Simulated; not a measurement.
Consider the cleavage of the Si–P bond: `P[SiH2]CCl` + HBr → `ClC[SiH2]Br` + PH₃.

Isolated molecules relaxed with PBE0-D4/def2-TZVP; ΔE leaves out vibrations. CBS: MP2 limit from def2 TZ/QZ plus the TZ coupled-cluster correction, frozen cores. This one scheme is used for every species. For Br outer-core shells are correlated without core-valence functions, which leaves a few kJ/mol of doubt a bond. Scalar relativity is left out up to krypton. Each species was taken in one conformer, which may not be the lowest.

`P[SiH2]CCl`:

```xyz
10

P    -2.132    0.434    0.149
Si   -0.028    0.695   -0.597
C     1.202   -0.572    0.074
Cl    1.318   -0.450    1.850
H    -1.712    0.221    1.489
H    -2.156   -0.954   -0.161
H     0.445    2.052   -0.226
H    -0.042    0.567   -2.081
H     0.903   -1.593   -0.167
H     2.201   -0.401   -0.330
```

HBr:

Cartesian coordinates in Å:
```
Br 0.544 -0.145 -0.434
H -0.544 0.145 0.434
```

`ClC[SiH2]Br`:

```xyz
8

Cl    0.343    2.191    0.290
C     0.709    0.581   -0.374
Si   -0.446   -0.713    0.341
Br   -2.519   -0.314   -0.324
H     0.624    0.636   -1.460
H     1.744    0.342   -0.121
H    -0.050   -2.050   -0.169
H    -0.406   -0.674    1.819
```

PH₃:

Cartesian coordinates in Å:
```
P 0.324 0.322 -0.358
H 0.736 -0.947 0.127
H -0.975 -0.142 -0.696
H -0.085 0.767 0.927
```

```tsv
species	CCSD(T)/CBS(def2) energy (Eh)
`P[SiH2]CCl`	-1131.45718
HBr	-2573.91920
`ClC[SiH2]Br`	-3362.68140
PH₃	-342.72256
```

Problem. Work out ΔE.

Solution. ΔE = (-3362.68140) + (-342.72256) − (-1131.45718) − (-2573.91920) = -0.02758 Eh = -0.75 eV.

Largest T1 diagnostic among the species: 0.013.

In def2-TZVPP, CCSD(T) changes the Hartree–Fock value by +0.19 eV (the triples alone add +0.03 eV) and MP2 changes it by +0.15 eV. From PBE to PBE0 (25 % exact exchange), in def2-TZVPP and without D4, ΔE moves by −0.05 eV.

Wall-clock times of runs on species here (2 to 10 atoms): PBE0-D4/def2-TZVPP single point (4 runs), 0.5 to 5 s each on 2 to 4 threads; PBE0-D4/def2-TZVP vibrational analysis (3 runs), 3.5 s to 3.4 min each on 2 threads; PBE0-D4/def2-TZVP relaxation (4 runs), 2.5 to 44 s each on 2 to 4 threads; CCSD(T)/def2-TZVPP single point (4 runs), 0.89 s to 7 min each on 2 to 4 threads. They ran on AMD EPYC 7R13 or Arm Neoverse V1 (where recorded). Some hosts were shared, and the program was a development build.
